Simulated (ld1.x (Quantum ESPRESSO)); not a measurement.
## Logarithmic derivatives: Tm, PAW

```json
{"Element": "thulium (Tm)", "Generator": "ld1.x (Quantum ESPRESSO) 7.5", "Type": "PAW", "Functional": "BLYP", "Relativity": "scalar-relativistic", "Frozen core": "[Xe]", "Valence charge": "15", "Reference configuration": "4f12 5d1 6s2 6p0", "Partial waves": "6s (bound): rcut 3.30, rcutus 3.80 bohr; 6s channel at 4.1 Ry: rcut 3.30, rcutus 3.80 bohr; 6p (bound, empty): rcut 2.70, rcutus 3.25 bohr; 6p channel at 1.65 Ry: rcut 2.70, rcutus 3.25 bohr; 5d (bound): rcut 2.75, rcutus 3.05 bohr; 5d channel at 4.15 Ry: rcut 2.75, rcutus 3.05 bohr; 4f (bound): rcut 1.00, rcutus 1.30 bohr; 4f channel at 0.8 Ry: rcut 1.00, rcutus 1.30 bohr", "Local potential": "all-electron potential smoothed inside 1.25 bohr (lloc = -1)", "Core correction": "a·sin(br)/r model core, default radius (ld1.x builds one for every PAW set, though the input has nlcc=.false.)", "Augmentation charge": "PSQ, inside the norm-conserving radii"}
```

The phase is arctan(r·u′/u) with u = r·R(r), unwrapped; energies in Ry, scanned from -3 to 5 Ry. A pole is an energy at which the radial function vanishes at the test radius. The pseudo phase is shifted by a multiple of π to meet the all-electron one at the reference energy, and phase errors are pseudo minus all-electron; the curves can meet again beyond the range given. Levels narrower than the energy grid can be missing from the lists of poles.

For each channel, where are the poles, and over which energies does the pseudopotential scatter like the atom?

| channel | radius (bohr) | reference energy (Ry) | poles, all-electron | poles, pseudo | unbroken range about the reference energy with phases within 0.05 rad | phase error 1 Ry above the reference energy (rad) |
| --- | --- | --- | --- | --- | --- | --- |
| s | 4.09 | -0.32 | 0.22, 3.60 | 0.21, 1.24, 3.74, 3.89 | below 0.8 | -0.026 |
| p | 4.09 | -0.09 | -2.20, 0.94, 4.57 | 0.93, 2.86 | -2.2 to 2.1 | -0.001 |
| d | 4.09 | -0.14 | 0.04, 2.34 | 0.04, 2.31 | below 0.8 | -0.060 |
| f | 4.09 | -0.68 | 1.76, 4.59 | 1.75, 4.49 | below 2.7 | -0.001 |

Note: ghost state, extra bound levels that the all-electron valence spectrum of the same l lacks: p at -94.1 eV (s not tested). A true bound ghost makes a file unfit for plane-wave use. Its overlap operator is not positive definite in a basis up to 400 Ry (lowest eigenvalue s -0.29), so the file is unfit for use: the generalised eigenproblem breaks down once the basis is large enough, and its test numbers describe a broken file.

Phases in the d channel:

| E (Ry) | all-electron | pseudo |
| --- | --- | --- |
| -3.00 | 1.429 | 1.429 |
| -2.76 | 1.423 | 1.423 |
| -2.52 | 1.416 | 1.416 |
| -2.28 | 1.407 | 1.407 |
| -2.04 | 1.398 | 1.398 |
| -1.80 | 1.386 | 1.386 |
| -1.56 | 1.371 | 1.371 |
| -1.32 | 1.353 | 1.352 |
| -1.08 | 1.327 | 1.326 |
| -0.84 | 1.287 | 1.286 |
| -0.60 | 1.213 | 1.213 |
| -0.36 | 0.986 | 0.985 |
| -0.12 | -1.059 | -1.058 |
| 0.12 | -1.658 | -1.659 |
| 0.36 | -1.823 | -1.827 |
| 0.60 | -2.009 | -2.022 |
| 0.84 | -2.459 | -2.510 |
| 1.08 | -3.653 | -3.736 |
| 1.32 | -4.295 | -4.322 |
| 1.56 | -4.501 | -4.513 |
| 1.80 | -4.599 | -4.606 |
| 2.04 | -4.659 | -4.665 |
| 2.28 | -4.703 | -4.707 |
| 2.52 | -4.740 | -4.744 |
| 2.76 | -4.775 | -4.779 |
| 3.00 | -4.814 | -4.817 |
| 3.24 | -4.862 | -4.865 |
| 3.48 | -4.935 | -4.938 |
| 3.72 | -5.077 | -5.079 |
| 3.96 | -5.497 | -5.498 |
| 4.20 | -6.822 | -6.819 |
| 4.44 | -7.443 | -7.445 |
| 4.68 | -7.621 | -7.624 |
| 4.92 | -7.702 | -7.706 |

The run behind this took 2.2 s of wall time on one thread (processor not recorded).
